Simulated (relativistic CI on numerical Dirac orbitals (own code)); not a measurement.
## Slater and spin-orbit integrals, Fr19+

Calculated at this level of theory: Dirac-Coulomb-Breit CI, orbitals from a KLI potential per configuration, QED by a radiative potential, unscaled Slater integrals (own radial code, finite nucleus).

Slater integrals F^k, G^k are unscaled and averaged over j, outside the closed core [Kr] 4d10 4f14; ζ comes from projecting the Hamiltonian with its Breit term on Σ l·s of the shell.

- 5s²5p⁵5d: ζ(5p) = 230030, F^2(5p,5d) = 126050, G^1(5p,5d) = 156350, G^3(5p,5d) = 99797, ζ(5d) = 23376 cm⁻¹; <r>(5p) = 0.7777, <r^2>(5p) = 0.6758, <r>(5d) = 0.8687, <r^2>(5d) = 0.8462 (bohr units).
- 5s5p⁶5d: G^2(5s,5d) = 114610, ζ(5d) = 23358 cm⁻¹; <r>(5s) = 0.713, <r^2>(5s) = 0.5662, <r>(5d) = 0.8684, <r^2>(5d) = 0.8456 (bohr units).
- 5s²5p⁵5f: ζ(5p) = 231170, F^2(5p,5f) = 107660, G^2(5p,5f) = 94605, G^4(5p,5f) = 65635, ζ(5f) = 3108.3 cm⁻¹; <r>(5p) = 0.777, <r^2>(5p) = 0.6747, <r>(5f) = 1.002, <r^2>(5f) = 1.137 (bohr units).

In this model ζ of a weakly bound d, f or g electron outside closed shells comes out too small, for d by up to a factor of two or three and at times with the wrong sign; that of an outer p electron is too small as well.

Averages of the first 10 configurations, taken without configuration mixing, which lowers the lowest level and can move excited configurations by several eV; other configurations of the list can lie among them:

| Configuration | Parity | States | Average energy above the lowest level (eV) |
| --- | --- | --- | --- |
| 5s²5p⁶ | even | 1 | 0.1 |
| 5s²5p⁵5d | odd | 60 | 104.1 |
| 5s5p⁶5d | even | 20 | 194.9 |
| 5s²5p⁵5f | even | 84 | 211.8 |
| 5s5p⁶5f | odd | 28 | 303.1 |
| 5s²5p⁵5g | odd | 108 | 296.3 |
| 5s²5p⁵6s | odd | 12 | 197.1 |
| 5s5p⁶5g | even | 36 | 387.9 |
| 5s²5p⁵6p | even | 36 | 232.3 |
| 5p⁶5d² | even | 45 | 392.8 |

Timing: the calculation behind this needed 2.5 s (wall time) on one thread of AMD EPYC 7R43 (Zen 3). The host was shared with other jobs, which can slow a run.
